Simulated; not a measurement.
Total energies of CH6B2ClNO, SMILES `CB(N)B(O)Cl`.

Z-matrix (Å, degrees):
```
C
B 1 1.570
H 1 1.096 2 110.4
H 1 1.096 2 110.5 3 -115.7
H 1 1.094 2 114.3 3 122.1
N 2 1.392 1 121.1 3 -121.9
B 2 1.714 1 123.5 3 58.1
H 6 1.007 2 122.5 1 -180.0
H 6 1.008 2 123.6 1 -0.0
O 7 1.352 2 120.5 1 178.9
Cl 7 1.788 2 122.1 1 -1.1
H 10 0.963 7 113.9 2 180.0
```

Charge 0, multiplicity 1. Geometry: relaxed with PBE0-D4/def2-TZVP. It is one conformer, not always the lowest. Basis def2-TZVPP.

RPA on PBE orbitals: Hartree–Fock energy of these orbitals -679.73678 Eh, correlation -1.64527 Eh (frozen core).

| functional | energy without D4 (Eh) | D4 term (kJ/mol) |
| --- | --- | --- |
| r2SCAN0 | -681.66548 | -7.3 |
| BHLYP | -681.73111 | -28.8 |

Q: Give the same for LDA (SPW92), PBE, revPBE, BLYP, r2SCAN, B97M-V, PBE0, B3LYP, r2SCANh, HSE06 (plane-wave form), CAM-B3LYP, LC-ωPBE, ωB97X-V, ωB97M-V, B2PLYP, PBE-QIDH. (Best estimate.)

A: The calculation gave: 
```
             functional  energy without D4 (Eh)  D4 term (kJ/mol)
            LDA (SPW92)              -678.42770                 –
                    PBE              -681.37205             -24.4
                 revPBE              -681.69038             -75.0
                   BLYP              -681.76308             -53.4
                 r2SCAN              -681.69185              -6.3
                 B97M-V              -681.72287                 –
                   PBE0              -681.43265             -20.7
                  B3LYP              -681.87709             -39.0
                r2SCANh              -681.68082              -6.7
HSE06 (plane-wave form)              -681.41264             -19.3
              CAM-B3LYP              -681.75873             -21.0
                LC-ωPBE              -681.57747                 –
                ωB97X-V              -681.71496                 –
                ωB97M-V              -681.73692                 –
                 B2PLYP              -681.53842                 –
               PBE-QIDH              -681.31881                 –
```

B3LYP takes the VWN-RPA correlation (the form of Gaussian; ORCA's B3LYP/G). HSE06 is the plane-wave form, built on full-range PBE exchange. The double hybrids freeze the cores in their second-order part.

LC-ωPBE has ω = 0.4 bohr⁻¹.

Wall times of runs on this molecule (12 atoms): LC-wPBE/def2-TZVPP single point, 3.1 s; PBE0-D4/def2-TZVPP single point, 3.8 s; wB97X-V/def2-TZVPP single point, 9.5 s; wB97M-V/def2-TZVPP single point, 14 s; PBE0-D4/def2-TZVP relaxation, 34 s; PBE0-D4/def2-TZVP vibrational analysis, 3.6 min. They ran on 4 threads (processor not recorded). The program was a development build.
